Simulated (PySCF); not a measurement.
SMILES F[SiH](F)C[SiH](F)F (CH4F4Si2) (PBE0/def2-SVP optimised geometry):

```
11

Si    -0.792    -0.193     0.000
F     -1.339    -1.010     1.282
F     -1.285    -1.011    -1.307
C      1.061    -0.193     0.000
Si     1.806     0.013    -1.685
F      3.285     0.648    -1.555
F      0.912     1.097    -2.488
H     -1.423     1.142     0.000
H      1.423     0.622     0.651
H      1.417    -1.142     0.439
H      1.903    -1.223    -2.487
```

Level of theory: PySCF with PBE0/def2-TZVP.

Q: What are the frontier orbital energies and the dipole moment?

A: HOMO-2 -11.49 eV, HOMO-1 -10.31 eV, HOMO -9.60 eV, LUMO 0.09 eV, LUMO+1 0.53 eV; dipole moment 1.52 D.

On the same geometry PBE/def2-TZVP run with PySCF gives HOMO-2 -9.78 eV, HOMO-1 -8.76 eV, HOMO -8.13 eV, LUMO -0.80 eV, LUMO+1 -0.35 eV; dipole moment 1.47 D.

Meta-Löwdin charges at PBE0/def2-TZVP: Si1 1.34, F2 -0.50, F3 -0.50, C4 -0.79, Si5 1.34, F6 -0.50, F7 -0.50, H8 -0.11, H9 0.17, H10 0.17, H11 -0.11.
